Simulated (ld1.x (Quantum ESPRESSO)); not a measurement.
BLYP ultrasoft dataset for Mo (Z = 42), scalar-relativistic all-electron reference.

Input for ld1.x (Quantum ESPRESSO) 7.5:

```
&input
   title='Mo', zed=42., rel=1, dft='BLYP', iswitch=3,
   config='[Kr] 4d5 4f-2 5s0 5p0',
   nld=4, rlderiv=3.65, eminld=-3.0, emaxld=5.0, deld=0.02
 /
 &inputp
   pseudotype=3, tm=.true., lloc=-1, rcloc=2.60,
   nlcc=.false.,
   file_pseudopw='Mo.UPF', file_wfcaegen='ae.wfc', file_wfcncgen='nc.wfc', file_beta='beta', file_chi='chi', file_wfcusgen='us.wfc'
 /
7
5S  1  0   0.00   0.00  3.00  3.15  0.0
5S  1  0   0.00  -0.40  3.00  3.15  0.0
5P  2  1   0.00   0.00  2.65  3.35  0.0
5P  2  1   0.00   0.40  2.65  3.35  0.0
4D  3  2   5.00   0.00  2.50  2.65  0.0
4D  3  2   0.00  -0.30  2.50  2.65  0.0
4F  4  3  -2.00   0.30  2.65  3.30  0.0
 &test
   configts(1)='4d5 5s0 5p0'
 /
```

Command:

```bash
ld1.x < Mo.in > Mo.out
```

Resulting log (shortened: banner, matrices, multipoles, cross overlaps and the repeated all-electron block are left out):

```
Program LD1 v.7.5

     !!!!!!!!!!!!!!!!!!! WARNING !!!!!!!!!!!!!!!!!!!!!!!
     Message from routine ld1_readin:
     US requires at least two energies per channel 4F
     !!!!!!!!!!!!!!!!!!!!!!!!!!!!!!!!!!!!!!!!!!!!!!!!!!!
     --------------------------- All-electron run ----------------------------

     Mo
     scalar relativistic calculation

     atomic number is 42.00
     dft =BLYP   lsd =0 sic =0 latt =0  beta=0.20 tr2=1.0E-14
     Exchange-correlation= BLYP
                           (   1   3   1   3   0   0   0)
     mesh =1229 r(mesh) = 100.71859 a.u. xmin = -7.00 dx = 0.01250
     1 Ry =  13.60569312 eV, c = 137.03599908

     n l     nl                  e(Ry)          e(Ha)          e(eV)
     1 0     1S 1( 2.00)     -1457.7208      -728.8604    -19833.3013
     2 0     2S 1( 2.00)      -206.3007      -103.1503     -2806.8635
     2 1     2P 1( 6.00)      -184.5034       -92.2517     -2510.2968
     3 0     3S 1( 2.00)       -35.5017       -17.7508      -483.0248
     3 1     3P 1( 6.00)       -28.3608       -14.1804      -385.8683
     4 0     4S 1( 2.00)        -5.2249        -2.6124       -71.0880
     4 1     4P 1( 6.00)        -3.3236        -1.6618       -45.2200
     3 2     3D 1(10.00)       -16.7358        -8.3679      -227.7019
     4 2     4D 1( 5.00)        -0.7621        -0.3810       -10.3685
     5 0     5S 1( 0.00)        -0.7320        -0.3660        -9.9588
     5 1     5P 1( 0.00)        -0.4428        -0.2214        -6.0240

     final scf error:  4.8E-15 reached in  25 iterations

     Etot =   -8097.800764 Ry,   -4048.900382 Ha, -110176.192166 eV

     Ekin =    8349.925717 Ry,    4174.962858 Ha,  113606.526902 eV
     Encl =  -19494.223055 Ry,   -9747.111528 Ha, -265232.416560 eV
     Eh   =    3294.194341 Ry,    1647.097171 Ha,   44819.797296 eV
     Exc  =    -247.697767 Ry,    -123.848883 Ha,   -3370.099805 eV

     normalization and overlap integrals

     s(1S/1S) =  1.000000  <r> =   0.0352  <r2> =    0.0017  r(max) =   0.0229
     s(2S/2S) =  1.000000  <r> =   0.1537  <r2> =    0.0279  r(max) =   0.1303
     s(2P/2P) =  1.000000  <r> =   0.1339  <r2> =    0.0219  r(max) =   0.1041
     s(3S/3S) =  1.000000  <r> =   0.4290  <r2> =    0.2109  r(max) =   0.3819
     s(3P/3P) =  1.000000  <r> =   0.4307  <r2> =    0.2159  r(max) =   0.3771
     s(4S/4S) =  1.000000  <r> =   1.1070  <r2> =    1.3906  r(max) =   0.9874
     s(4P/4P) =  1.000000  <r> =   1.2377  <r2> =    1.7597  r(max) =   1.0643
     s(3D/3D) =  1.000000  <r> =   0.4154  <r2> =    0.2076  r(max) =   0.3206
     s(4D/4D) =  1.000000  <r> =   1.9052  <r2> =    4.4656  r(max) =   1.3838
     s(5S/5S) =  1.000000  <r> =   3.2629  <r2> =   12.0642  r(max) =   2.8217
     s(5P/5P) =  1.000000  <r> =   4.1674  <r2> =   19.7750  r(max) =   3.5336

     ------------------------ End of All-electron run ------------------------

     --------------------- Generating US pseudopotential ---------------------

      Generating local potential from pseudized AE potential:
      Matching radius rcloc =   2.6000

      Local pseudo, rcloc= 2.618 Estimated cut-off energy=     3.44 Ry

      Wfc   5S  rcut= 2.966  Using Troullier-Martins method
      Wfc-us  5S rcutus= 3.118  Estimated cut-off energy=     4.75 Ry

      Wfc   5S  rcut= 2.966  Using Troullier-Martins method
      Wfc-us  5S rcutus= 3.118  Estimated cut-off energy=     5.37 Ry

      Wfc   5P  rcut= 2.618  Using Troullier-Martins method
      Wfc-us  5P rcutus= 3.361  Estimated cut-off energy=     6.55 Ry

      Wfc   5P  rcut= 2.618  Using Troullier-Martins method
      Wfc-us  5P rcutus= 3.361  Estimated cut-off energy=     8.26 Ry

      Wfc   4D  rcut= 2.490  Using Troullier-Martins method
      Wfc-us  4D rcutus= 2.618  Estimated cut-off energy=    17.08 Ry

      Wfc   4D  rcut= 2.490  Using Troullier-Martins method
      Wfc-us  4D rcutus= 2.618  Estimated cut-off energy=    23.13 Ry

      Wfc   4F  rcut= 2.618  Using Troullier-Martins method
      Wfc-us  4F rcutus= 3.278  Estimated cut-off energy=    13.61 Ry

     ------------------- End of pseudopotential generation -------------------

     Computing logarithmic derivative in   3.64589
     Computing logarithmic derivative in   3.64589
     Computing the partial wave expansion
     R is outside the sphere for l=    0 j= 0.00
     R is outside the sphere for l=    0 j= 0.00
     R is outside the sphere for l=    1 j= 0.00
     R is outside the sphere for l=    1 j= 0.00
     R is outside the sphere for l=    2 j= 0.00
     R is outside the sphere for l=    2 j= 0.00
     R is outside the sphere for l=    3 j= 0.00

     ---------------------- Testing the pseudopotential ----------------------

     Mo
     scalar relativistic calculation

     atomic number is 42.00   valence charge is  6.00
     dft =BLYP   lsd =0 sic =0 latt =0  beta=0.20 tr2=1.0E-14
     mesh =1229 r(mesh) = 100.71859 xmin = -7.00 dx = 0.01250

     n l     nl             e AE (Ry)        e PS (Ry)    De AE-PS (Ry)
     3 2     4D   1( 5.00)       -0.76207       -0.76207        0.00000
     1 0     5S   1( 0.00)       -0.73196       -0.73196        0.00000
     2 1     5P   1( 0.00)       -0.44276       -0.44276        0.00000

     eps = 7.6E-15  iter =  7

     Etot =   -8097.800764 Ry,   -4048.900382 Ha, -110176.192166 eV
     Etotps =   -14.717859 Ry,      -7.358930 Ha,    -200.246679 eV

     Ekin =       8.249825 Ry,       4.124913 Ha,     112.244588 eV
     Encl =     -33.575126 Ry,     -16.787563 Ha,    -456.812855 eV
     Ehrt =      11.869657 Ry,       5.934829 Ha,     161.494912 eV
     Ecxc =      -3.348165 Ry,      -1.674083 Ha,     -45.554110 eV
     Epseu=       2.085949 Ry,       1.042975 Ha,      28.380785 eV

     ---------------------- End of pseudopotential test ----------------------
```

Generation and configuration tests took about 1.9 s on one core of a shared server CPU.

Transferability test of the new file with ld1.x, input:

```
&input
   title='Mo', zed=42., rel=1, dft='BLYP', iswitch=2,
   config='[Kr] 4d5 4f-2 5s0 5p0'
 /
 &test
   file_pseudo='Mo.UPF', nconf=8,
   configts(1)='4d5 5s0 5p0',
   configts(2)='4d5 5s1 5p0',
   configts(3)='4d4 5s0 5p0',
   configts(4)='4d3 5s0 5p0',
   configts(5)='4d4 5s1 5p1',
   configts(6)='4d5.5 5s0.5 5p0',
   configts(7)='4d5 5s0 5p1',
   configts(8)='4d5 5s0.5 5p0'
 /
```

```bash
ld1.x < Mo.test.in > Mo.test.out
```

Pseudopotential blocks of its output, shortened (energy terms left out; the distinct warnings before each block abridged to one line each):

```
     ---------------------- Testing the pseudopotential ----------------------

     n l     nl             e AE (Ry)        e PS (Ry)    De AE-PS (Ry)
     3 2     4D   1( 5.00)       -0.76207       -0.76207        0.00000
     1 0     5S   1( 0.00)       -0.73196       -0.73196        0.00000
     2 1     5P   1( 0.00)       -0.44276       -0.44276        0.00000

     eps = 8.2E-15  iter =  7

     Etot =   -8097.800764 Ry,   -4048.900382 Ha, -110176.192166 eV
     Etotps =   -14.717859 Ry,      -7.358930 Ha,    -200.246679 eV

     ---------------------- End of pseudopotential test ----------------------

          Warning: convergence not achieved
     ---------------------- Testing the pseudopotential ----------------------

     n l     nl             e AE (Ry)        e PS (Ry)    De AE-PS (Ry)
     3 2     4D   1( 5.00)       -0.26707       -0.16601       -0.10106  !
     1 0     5S   1( 1.00)       -0.29782       -0.29443       -0.00339
     2 1     5P   1( 0.00)       -0.07465       -0.07547        0.00082

     eps = 5.9E-01  iter =201

     Etot =   -8098.310490 Ry,   -4049.155245 Ha, -110183.127341 eV
     Etotps =   -15.212713 Ry,      -7.606357 Ha,    -206.979506 eV
     dEtot_ae =      -0.509726 Ry
     dEtot_ps =      -0.494854 Ry,   Delta E=      -0.014872 Ry

     ---------------------- End of pseudopotential test ----------------------
```

The test run then stopped with an error in chargeps: “negative rho”.
